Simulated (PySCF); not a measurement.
Several orderings of computed values.

Each SMILES stands for a single optimised conformer of the isolated species, non-relativistic unless stated; the electronic structure was computed with PySCF and density fitting.

Dipoles, sizes and rotational constants follow the conformer. The torsions of the flexible species, by atom-mapped SMILES:
- `[OH:1][C:2]([F:3])([F:4])[F:5]`: H–O1–C2–F3 -60°
- `[O:1]=[C:2]=[N:3][CH:4]1[CH2:5][CH2:6]1`: C2–N3–C4–C5 -35°
- `[CH:1]#[C:2][CH2:3]/[P:4]=[P:5]/[CH2:6][C:7]([F:8])([F:9])[F:10]`: C2–C3–P4–P5 -81°, P4–P5–C6–C7 -93°, P5–C6–C7–F8 -172°
- `[F:1][C:2]([F:3])([F:4])[S:5]/[CH:6]=[CH:7]/[SiH2:8][S:9][SiH3:10]`: F1–C2–S5–C6 63°, C2–S5–C6–C7 -4°, C6–C7–Si8–S9 12°, C7–Si8–S9–Si10 73°
- `[CH2:1]=[N:2][C@@H:3]1[CH2:4][C@@:5]12[CH2:6][C@H:7]2[S:8][SiH3:9]`: C1–N2–C3–C4 -144°, C6–C7–S8–Si9 146°
- `[CH3:1][CH2:2][Si@@H:3]([C:4]#[N:5])[CH2:6][CH2:7][Cl:8]`: C1–C2–Si3–C4 -49°, C2–Si3–C6–C7 -169°, Si3–C6–C7–Cl8 -58°
- `[H]/[N:6]=[C:5](\[C:2](=[CH2:1])[SiH2:3][Cl:4])[CH2:7][CH3:8]`: C1–C2–Si3–Cl4 -4°, C1–C2–C5–N6 -118°, C2–C5–C7–C8 63°
- `[F:1][CH:2]([F:3])[O:4][C:5]([SiH3:6])([SiH3:7])[SiH3:8]`: F1–C2–O4–C5 88°, C2–O4–C5–Si6 -53°

Question: Rank by smallest rotational constant, highest first (GFN2-xTB).
A. `C#CC/P=P/CC(F)(F)F`
B. `O=C=NC1CC1`
C. `OC(F)(F)F`
D. `FC(F)(F)S/C=C/[SiH2]S[SiH3]`

Answer: C (5.636 GHz), B (2.017 GHz), A (0.483 GHz), D (0.276 GHz).

Question: Rank by dipole moment, highest first (PBE0/pcSseg-1 at GFN2-xTB geometries).
A. `OC(F)(F)F`
B. `[H]/N=C(/CC)C(=C)[SiH2]Cl`
C. `[C@@H]1([C@]2(C[C@H]2S[SiH3])C1)N=C`
D. `[Si@@H](CC)(CCCl)C#N`
E. `O=C=NC1CC1`

Answer: D (4.34 D), E (3.14 D), C (2.86 D), A (2.25 D), B (1.17 D).

Q: Give the two extremes of that set in atomic units.

A: `[H]/N=C(/CC)C(=C)[SiH2]Cl`: 0.46 au; `CC[Si@@H](C#N)CCCl`: 1.71 au.

Question: Rank by HOMO energy, highest first (PBE0/pcSseg-1 at GFN2-xTB geometries).
A. `C=N[C@@H]1C[C@@]12C[C@H]2S[SiH3]`
B. `O=C=NC1CC1`
C. `FC(F)(F)S/C=C/[SiH2]S[SiH3]`
D. `FC(F)OC([SiH3])([SiH3])[SiH3]`
E. `CC[Si@@H](C#N)CCCl`

Answer: A (-6.46 eV), C (-7.34 eV), B (-7.45 eV), D (-8.24 eV), E (-8.59 eV).

Q: Give the two extremes of that set in hartree.

A: `CC[Si@@H](C#N)CCCl`: -0.316 Eh; `C=N[C@@H]1C[C@@]12C[C@H]2S[SiH3]`: -0.238 Eh.

Question: Rank by HOMO–LUMO gap, lowest first (PBE0/pcSseg-1 at GFN2-xTB geometries).
A. `C=N[C@@H]1C[C@@]12C[C@H]2S[SiH3]`
B. `FC(F)(F)S/C=C/[SiH2]S[SiH3]`
C. `C#CC/P=P/CC(F)(F)F`
D. `O=C=NC1CC1`
E. `CC[Si@@H](C#N)CCCl`

Answer: C (4.36 eV), A (5.88 eV), B (6.41 eV), D (8.06 eV), E (8.31 eV).

Cost: 8 timed runs behind this (PBE0/pcSseg-1 NMR shielding; inputs of 6 to 20 atoms) took 7.1 s to 2.2 min of wall time each (median 65 s), on one thread of various Arm Neoverse and Intel Xeon processors (where recorded). Some hosts were shared, so the times are rough.
